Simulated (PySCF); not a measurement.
Compounds:

A. `O=C(O)C=C1C=C1`
B. `C=C1C=C1CCC`
C. `InChI=1S/C7H7FO/c1-9-7-3-2-5(7)4-6(7)8/h2-5H,1H3/t5-,7+/m1/s1`

Spectrum 1. ¹³C{¹H} NMR (computed): δ 156.0 (C), 133.0 (CH), 127.5 (C), 62.3 (CH2), 32.5 (CH2), 24.4 (CH2), 16.6 (CH3).

Spectrum 2. ¹³C{¹H} NMR (computed): δ 179.4 (C), 159.2 (CH), 150.0 (CH), 122.3 (CH), 97.2 (C), 57.8 (CH3), 48.1 (CH).

Spectrum 3. ¹³C{¹H} NMR (computed): δ 171.0 (C), 150.7 (CH), 144.7 (CH), 134.0 (C), 79.9 (CH).

PySCF 2.14.0 with density-fitted response routines calculation with shieldings: GIAO PBE0/pcSseg-1, couplings computed with B3LYP/pcJ-1 (spin–dipole term left out of most H,H and C,H couplings) and GFN2-xTB structure; single conformer, equivalent nuclei averaged, no relativistic terms, no solvent.

Scale: TMS for ¹³C (σ = 186.93 ppm) (reference shieldings calculated alike). Splittings of carbon signals by F and P are missing where no couplings were computed. Acid and N–H amide carbonyl carbons lie up to 10 ppm further downfield in solution (hydrogen bonding). Shifts are as computed. Against solution values, carbons near 30 ppm lie about +3 ppm off and those near 130 ppm about +5 ppm. Of 1211 compounds with measured shifts, 218 miss one by over three times the rms of a fit or turn the order of signals round; such compounds aren't used in these exercises.

Match each spectrum to its structure.

Results:

1–B, 2–C, 3–A.

- Spectrum 1 (B): 7 ¹³C signals; δC 156.0 is a fully substituted alkene carbon; δC 133.0 is an alkene CH.
- Spectrum 2 (C): 7 ¹³C signals; δC 159.2 is an alkene CH; δC 150.0 is an alkene CH.
- Spectrum 3 (A): 5 ¹³C signals; δC 171.0 is a carboxylic acid carbon; δC 150.7 is an alkene CH.

Wall time of the runs with 11 to 17 atoms in the input: PBE0/pcSseg-1 NMR shielding (3 runs), 12 to 26 s each; B3LYP/pcJ-1 indirect spin-spin coupling (2 runs), 25 to 75 s each. They ran on one thread (processor not recorded). Each time covers all that its run computed.
